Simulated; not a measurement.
Species: Si29H34(NH2)2 nanodot, groups spread as far apart as possible (charge 0, multiplicity 1).

Level of theory: the program with PBE0-D3(BJ)/def2-SVP // PBE-D3(BJ)/def2-SVP.

Input:
```yaml
crystal:
  periodic: [false, false, false]
  atoms:
    - { symbol: Si, position_ang: [-0.012592, -0.002906, -0.099737] }
    - { symbol: Si, position_ang: [-1.363551, -1.364237, 1.252867] }
    - { symbol: Si, position_ang: [-1.356861, 1.364557, -1.45865] }
    - { symbol: Si, position_ang: [1.356527, -1.357913, -1.445891] }
    - { symbol: Si, position_ang: [1.351532, 1.355571, 1.24272] }
    - { symbol: Si, position_ang: [-2.685381, -2.791392, -0.076023] }
    - { symbol: Si, position_ang: [-2.7418, 0.007433, -2.800378] }
    - { symbol: Si, position_ang: [-2.756352, 0.000589, 2.580908] }
    - { symbol: Si, position_ang: [-2.700908, 2.746639, -0.099736] }
    - { symbol: Si, position_ang: [0.001077, -2.675391, -2.855909] }
    - { symbol: Si, position_ang: [-0.028692, -2.695535, 2.668192] }
    - { symbol: Si, position_ang: [0.031302, 2.712361, -2.807596] }
    - { symbol: Si, position_ang: [-0.011125, 2.678642, 2.640467] }
    - { symbol: Si, position_ang: [2.664317, -2.762066, -0.07319] }
    - { symbol: Si, position_ang: [2.767591, 0.015354, -2.744806] }
    - { symbol: Si, position_ang: [2.715084, -0.007109, 2.600974] }
    - { symbol: Si, position_ang: [2.739078, 2.783259, -0.050249] }
    - { symbol: Si, position_ang: [-4.048703, -1.503439, -1.536661] }
    - { symbol: Si, position_ang: [-4.093246, 1.496443, 1.337502] }
    - { symbol: Si, position_ang: [-1.43054, -4.07769, -1.607785] }
    - { symbol: Si, position_ang: [-1.481022, -1.417692, -4.193092] }
    - { symbol: Si, position_ang: [-1.507764, 1.436324, 3.977081] }
    - { symbol: Si, position_ang: [-1.453158, 4.075293, 1.39943] }
    - { symbol: Si, position_ang: [1.402046, -4.090359, 1.416273] }
    - { symbol: Si, position_ang: [1.47513, -1.449587, 3.99618] }
    - { symbol: Si, position_ang: [1.527821, 1.461801, -4.136892] }
    - { symbol: Si, position_ang: [1.478508, 4.094476, -1.552326] }
    - { symbol: Si, position_ang: [4.052791, -1.509717, 1.365687] }
    - { symbol: Si, position_ang: [4.102612, 1.510442, -1.493038] }
    - { symbol: H, position_ang: [-3.627262, 0.893712, -3.646937] }
    - { symbol: H, position_ang: [-3.64065, -0.883224, 3.435121] }
    - { symbol: H, position_ang: [-3.547855, 3.630996, -0.986368] }
    - { symbol: H, position_ang: [0.885612, -3.529591, -3.735214] }
    - { symbol: H, position_ang: [-0.920306, -3.531829, 3.555123] }
    - { symbol: H, position_ang: [-0.835868, 3.575907, -3.695303] }
    - { symbol: H, position_ang: [0.872767, 3.531543, 3.525322] }
    - { symbol: H, position_ang: [3.514117, -3.648563, -0.95525] }
    - { symbol: H, position_ang: [3.658812, -0.861944, -3.594478] }
    - { symbol: H, position_ang: [3.603732, 0.883634, 3.443094] }
    - { symbol: H, position_ang: [-4.688708, -2.448316, -2.530561] }
    - { symbol: H, position_ang: [-5.169005, -0.805184, -0.811237] }
    - { symbol: H, position_ang: [-5.211809, 0.80863, 0.604135] }
    - { symbol: H, position_ang: [-4.711316, 2.461263, 2.322857] }
    - { symbol: H, position_ang: [-2.414355, -4.688988, -2.580964] }
    - { symbol: H, position_ang: [-0.686529, -5.209136, -0.951757] }
    - { symbol: H, position_ang: [-2.438683, -2.397729, -4.829946] }
    - { symbol: H, position_ang: [-0.77721, -0.677125, -5.296622] }
    - { symbol: H, position_ang: [-2.473016, 2.414372, 4.605624] }
    - { symbol: H, position_ang: [-0.817174, 0.692625, 5.086958] }
    - { symbol: H, position_ang: [-2.431826, 4.701181, 2.365759] }
    - { symbol: H, position_ang: [-0.716471, 5.189837, 0.707746] }
    - { symbol: H, position_ang: [0.656801, -5.193998, 0.718127] }
    - { symbol: H, position_ang: [2.382992, -4.726351, 2.373746] }
    - { symbol: H, position_ang: [0.793627, -0.715269, 5.118351] }
    - { symbol: H, position_ang: [2.447109, -2.428995, 4.61278] }
    - { symbol: H, position_ang: [0.837295, 0.728887, -5.25387] }
    - { symbol: H, position_ang: [2.499147, 2.440525, -4.754588] }
    - { symbol: H, position_ang: [0.743532, 5.211008, -0.85979] }
    - { symbol: H, position_ang: [2.449582, 4.722511, -2.524373] }
    - { symbol: H, position_ang: [4.67566, -2.470375, 2.351844] }
    - { symbol: H, position_ang: [5.16899, -0.823997, 0.626146] }
    - { symbol: H, position_ang: [5.213256, 0.812392, -0.754458] }
    - { symbol: H, position_ang: [4.738333, 2.46155, -2.479753] }
    - { symbol: N, position_ang: [-3.495867, -3.878964, 1.051769] }
    - { symbol: H, position_ang: [-4.026168, -4.66216, 0.655377] }
    - { symbol: H, position_ang: [-4.048682, -3.437287, 1.795035] }
    - { symbol: N, position_ang: [3.767003, 3.850827, 0.902401] }
    - { symbol: H, position_ang: [4.484884, 3.401146, 1.480765] }
    - { symbol: H, position_ang: [3.291991, 4.571323, 1.456569] }
basis:
  gaussian: { orbitals: def2-svp }
hamiltonian:
  xc: pbe0
  dispersion: d3bj
output:
  orbitals: { seedname: orb }
  forces: true
scf:
  lower_state_search: light
magnetization:
  spin_polarized: false
```

Output:

```
Functional definition: PBE0
7110 factors; integrals over basis functions are off by at most 8.7e-4 eV
mean field evaluation 1: about -231878.4597 eV, gradient 7.0e1 eV
mean field evaluation 2: about -231843.9427 eV, gradient 1.3e2 eV
mean field evaluation 4: about -231888.1844 eV, gradient 1.8e1 eV
mean field evaluation 8: about -231889.4591 eV, gradient 1.5e0 eV
mean field evaluation 16: about -231889.4678 eV, gradient 4.4e-3 eV
mean field -231889.46777959 eV, -8521.7807605734 hartree, gradient 3.6e-5 eV, S^2 0.000000; 0 other end points of the search recorded, 0 dependent functions left out
reference -231889.46785597 eV, -8521.7807633803 hartree; 229, 229 occupied and 511, 511 virtual orbitals, 7110 factors
Total energy: -231895.00851767 eV, -8521.9843789420 hartree
Atom 0 at    -0.012592    -0.002906    -0.099737 Å, force     0.013174     0.010015    -0.013771 eV/Å
Atom 1 at    -1.363551    -1.364237     1.252867 Å, force     0.011187     0.011612    -0.003986 eV/Å
Atom 2 at    -1.356861     1.364557    -1.458650 Å, force     0.015672    -0.011677     0.018970 eV/Å
Atom 3 at     1.356527    -1.357913    -1.445891 Å, force    -0.012288     0.014772     0.013359 eV/Å
Atom 4 at     1.351532     1.355571     1.242720 Å, force    -0.004276    -0.001789     0.003003 eV/Å
Atom 5 at    -2.685381    -2.791392    -0.076023 Å, force    -0.085048    -0.152522     0.163136 eV/Å
Atom 6 at    -2.741800     0.007433    -2.800378 Å, force    -0.033688     0.051889    -0.045935 eV/Å
Atom 7 at    -2.756352     0.000589     2.580908 Å, force    -0.051962    -0.054510     0.052185 eV/Å
Atom 8 at    -2.700908     2.746639    -0.099736 Å, force    -0.051107     0.048700    -0.055120 eV/Å
Atom 9 at     0.001077    -2.675391    -2.855909 Å, force     0.054522    -0.056206    -0.046102 eV/Å
Atom 10 at    -0.028692    -2.695535     2.668192 Å, force    -0.052232    -0.051402     0.048041 eV/Å
Atom 11 at     0.031302     2.712361    -2.807596 Å, force    -0.049923     0.054481    -0.054852 eV/Å
Atom 12 at    -0.011125     2.678642     2.640467 Å, force     0.054407     0.058518     0.054899 eV/Å
Atom 13 at     2.664317    -2.762066    -0.073190 Å, force     0.050889    -0.048894    -0.056645 eV/Å
Atom 14 at     2.767591     0.015354    -2.744806 Å, force     0.053970    -0.051889    -0.052357 eV/Å
Atom 15 at     2.715084    -0.007109     2.600974 Å, force     0.060001     0.054143     0.050360 eV/Å
Atom 16 at     2.739078     2.783259    -0.050249 Å, force     0.130858     0.131070     0.092584 eV/Å
Atom 17 at    -4.048703    -1.503439    -1.536661 Å, force    -0.128429    -0.019964    -0.001040 eV/Å
Atom 18 at    -4.093246     1.496443     1.337502 Å, force    -0.108505     0.014739     0.011118 eV/Å
Atom 19 at    -1.430540    -4.077690    -1.607785 Å, force    -0.006279    -0.107427    -0.014950 eV/Å
Atom 20 at    -1.481022    -1.417692    -4.193092 Å, force    -0.008157    -0.012792    -0.110227 eV/Å
Atom 21 at    -1.507764     1.436324     3.977081 Å, force    -0.010843     0.005019     0.109594 eV/Å
Atom 22 at    -1.453158     4.075293     1.399430 Å, force    -0.007254     0.110848     0.010341 eV/Å
Atom 23 at     1.402046    -4.090359     1.416273 Å, force     0.008365    -0.112095     0.010483 eV/Å
Atom 24 at     1.475130    -1.449587     3.996180 Å, force     0.009489    -0.007589     0.109179 eV/Å
Atom 25 at     1.527821     1.461801    -4.136892 Å, force     0.012596     0.007444    -0.109568 eV/Å
Atom 26 at     1.478508     4.094476    -1.552326 Å, force     0.009616     0.107087    -0.003064 eV/Å
Atom 27 at     4.052791    -1.509717     1.365687 Å, force     0.110618    -0.013834     0.007064 eV/Å
Atom 28 at     4.102612     1.510442    -1.493038 Å, force     0.105654     0.011548    -0.001925 eV/Å
Atom 29 at    -3.627262     0.893712    -3.646937 Å, force     0.105007    -0.118218     0.114458 eV/Å
Atom 30 at    -3.640650    -0.883224     3.435121 Å, force     0.110812     0.107971    -0.112593 eV/Å
Atom 31 at    -3.547855     3.630996    -0.986368 Å, force     0.107575    -0.111614     0.111597 eV/Å
Atom 32 at     0.885612    -3.529591    -3.735214 Å, force    -0.109943     0.109993     0.110105 eV/Å
Atom 33 at    -0.920306    -3.531829     3.555123 Å, force     0.110392     0.110046    -0.113681 eV/Å
Atom 34 at    -0.835868     3.575907    -3.695303 Å, force     0.106065    -0.111179     0.112534 eV/Å
Atom 35 at     0.872767     3.531543     3.525322 Å, force    -0.110536    -0.109188    -0.111565 eV/Å
Atom 36 at     3.514117    -3.648563    -0.955250 Å, force    -0.107848     0.112350     0.110705 eV/Å
Atom 37 at     3.658812    -0.861944    -3.594478 Å, force    -0.114269     0.108328     0.108261 eV/Å
Atom 38 at     3.603732     0.883634     3.443094 Å, force    -0.113209    -0.113595    -0.105147 eV/Å
Atom 39 at    -4.688708    -2.448316    -2.530561 Å, force     0.085652     0.111665     0.117393 eV/Å
Atom 40 at    -5.169005    -0.805184    -0.811237 Å, force     0.146550    -0.091183    -0.094856 eV/Å
Atom 41 at    -5.211809     0.808630     0.604135 Å, force     0.149702     0.091742     0.097172 eV/Å
Atom 42 at    -4.711316     2.461263     2.322857 Å, force     0.083507    -0.117041    -0.119320 eV/Å
Atom 43 at    -2.414355    -4.688988    -2.580964 Å, force     0.116200     0.081409     0.117438 eV/Å
Atom 44 at    -0.686529    -5.209136    -0.951757 Å, force    -0.097741     0.154096    -0.087752 eV/Å
Atom 45 at    -2.438683    -2.397729    -4.829946 Å, force     0.114186     0.119400     0.085877 eV/Å
Atom 46 at    -0.777210    -0.677125    -5.296622 Å, force    -0.096741    -0.096514     0.147216 eV/Å
Atom 47 at    -2.473016     2.414372     4.605624 Å, force     0.117151    -0.117279    -0.086502 eV/Å
Atom 48 at    -0.817174     0.692625     5.086958 Å, force    -0.094078     0.099392    -0.148919 eV/Å
Atom 49 at    -2.431826     4.701181     2.365759 Å, force     0.117927    -0.085941    -0.115326 eV/Å
Atom 50 at    -0.716471     5.189837     0.707746 Å, force    -0.098277    -0.148331     0.092745 eV/Å
Atom 51 at     0.656801    -5.193998     0.718127 Å, force     0.098032     0.147928     0.095370 eV/Å
Atom 52 at     2.382992    -4.726351     2.373746 Å, force    -0.117991     0.087399    -0.114735 eV/Å
Atom 53 at     0.793627    -0.715269     5.118351 Å, force     0.091548    -0.097121    -0.149775 eV/Å
Atom 54 at     2.447109    -2.428995     4.612780 Å, force    -0.117862     0.117974    -0.085067 eV/Å
Atom 55 at     0.837295     0.728887    -5.253870 Å, force     0.093471     0.096769     0.148529 eV/Å
Atom 56 at     2.499147     2.440525    -4.754588 Å, force    -0.118252    -0.117530     0.083702 eV/Å
Atom 57 at     0.743532     5.211008    -0.859790 Å, force     0.094744    -0.147474    -0.094218 eV/Å
Atom 58 at     2.449582     4.722511    -2.524373 Å, force    -0.117329    -0.086261     0.115610 eV/Å
Atom 59 at     4.675660    -2.470375     2.351844 Å, force    -0.084800     0.116039    -0.118616 eV/Å
Atom 60 at     5.168990    -0.823997     0.626146 Å, force    -0.148635    -0.093353     0.097100 eV/Å
Atom 61 at     5.213256     0.812392    -0.754458 Å, force    -0.146491     0.092795    -0.097534 eV/Å
Atom 62 at     4.738333     2.461550    -2.479753 Å, force    -0.087233    -0.115628     0.116730 eV/Å
Atom 63 at    -3.495867    -3.878964     1.051769 Å, force    -0.287460     0.112166    -0.102649 eV/Å
Atom 64 at    -4.026168    -4.662160     0.655377 Å, force     0.215756     0.300772     0.145863 eV/Å
Atom 65 at    -4.048682    -3.437287     1.795035 Å, force     0.226427    -0.173039    -0.286322 eV/Å
Atom 66 at     3.767003     3.850827     0.902401 Å, force    -0.124644    -0.123233     0.278768 eV/Å
Atom 67 at     4.484884     3.401146     1.480765 Å, force    -0.267380     0.171138    -0.228751 eV/Å
Atom 68 at     3.291991     4.571323     1.456569 Å, force     0.178983    -0.264945    -0.218617 eV/Å
Dipole moment:    -0.174786    -0.058781     0.279650 e Å
```
